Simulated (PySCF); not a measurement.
A series of related molecules.

All values: PBE0/def2-SVPD (PySCF) at PBE0-D3(BJ)/def2-SVP geometries, gas phase, one conformer each. Core orbitals are frozen in the response; Δα² is half the sum of the squared differences of the principal polarisabilities. Atoms past krypton carry effective core potentials.

Task: Rank by HOMO energy, highest first.
A. cis-Sn(NH3)2Cl4 (`[NH3]->[Sn](<-[NH3])([Cl])([Cl])([Cl])[Cl]`)
B. cis-Sn(H2O)2Cl4 (`[OH2]->[Sn](<-[OH2])([Cl])([Cl])([Cl])[Cl]`)
C. cis-Sn(NCMe)2Cl4 (`CC#[N]->[Sn]([Cl])([Cl])([Cl])([Cl])<-[N]#CC`)

Result: C (-7.96 eV), A (-8.41 eV), B (-8.91 eV).

Task: Rank by vertical ionisation energy (ΔSCF), highest first.
A. trans-Sn(PH3)2Cl4, `[PH3]->[Sn](<-[PH3])([Cl])([Cl])([Cl])[Cl]`
B. cis-Sn(NH3)2Cl4, `[NH3]->[Sn](<-[NH3])([Cl])([Cl])([Cl])[Cl]`
C. cis-Sn(H2O)2Cl4, `[OH2]->[Sn](<-[OH2])([Cl])([Cl])([Cl])[Cl]`

Result: C (10.66 eV), B (10.12 eV), A (9.47 eV).

Task: Rank by HOMO–LUMO gap, lowest first.
A. cis-Sn(NCMe)2Cl4 (`CC#[N]->[Sn]([Cl])([Cl])([Cl])([Cl])<-[N]#CC`)
B. cis-Sn(H2O)2Cl4 (`[OH2]->[Sn](<-[OH2])([Cl])([Cl])([Cl])[Cl]`)
C. trans-Sn(PH3)2Cl4 (`[PH3]->[Sn](<-[PH3])([Cl])([Cl])([Cl])[Cl]`)

Result: C (5.04 eV), A (5.62 eV), B (5.80 eV).

All values together:

```tsv
SMILES	formula	μ (D)	HOMO (eV)	LUMO (eV)	α (Å³)	Δα (Å³)	electrons	α per electron (Å³)	ΔSCF removal energy (eV)
[NH3]->[Sn](<-[NH3])([Cl])([Cl])([Cl])[Cl]	Cl4H6N2Sn	8.18	-8.41	-2.51	17.72	0.86	138	0.128	10.12
CC#[N]->[Sn]([Cl])([Cl])([Cl])([Cl])<-[N]#CC	C4H6Cl4N2Sn	11.48	-7.96	-2.34	23.51	4.29	162	0.145	–
[OH2]->[Sn](<-[OH2])([Cl])([Cl])([Cl])[Cl]	Cl4H4O2Sn	4.05	-8.91	-3.12	16.44	1.63	138	0.119	10.66
[PH3]->[Sn](<-[PH3])([Cl])([Cl])([Cl])[Cl]	Cl4H6P2Sn	0.49	-7.85	-2.81	23.31	3.84	154	0.151	9.47
```

A dash marks a removal energy that wasn't run or isn't settled.

Run times: 4 timed runs behind this (TDDFT PBE0/def2-SVPD; inputs of 11 to 17 atoms) took 4.1 to 11 min of wall time each, on one thread of various Arm Neoverse and Intel Xeon processors. The hosts were shared with other jobs, which can slow a run.
